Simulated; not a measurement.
Question: Name a neutral molecule of C, F, O, Si and H with LUMO energy (PBE/def2-TZVPP) between -1.05 and -0.75 eV and HOMO–LUMO gap (PBE/def2-TZVPP) between 5.70 and 6.00 eV (PBE0-D4/def2-TZVP geometry).

Answer: `FC([SiH3])O[SiH3]` (-0.84 eV, 5.96 eV); `F[SiH]1CO1` (-0.82 eV, 5.83 eV); `O[SiH2]C(F)F` (-1.04 eV, 5.83 eV); `F[C@@H]1CO[Si@H]1F` (-1.05 eV, 5.81 eV); `OC(O)(O)[SiH2]F` (-0.79 eV, 5.73 eV); `FC[SiH2]O[SiH3]` (-1.02 eV, 5.90 eV). Other molecules can fit too; these were computed, each in one conformer that needn't be the lowest.

Wall time of a run on species here: PBE0-D4/def2-TZVP vibrational analysis, 62 s. It ran on 2 threads of Arm Neoverse V2. Shared host; development build.
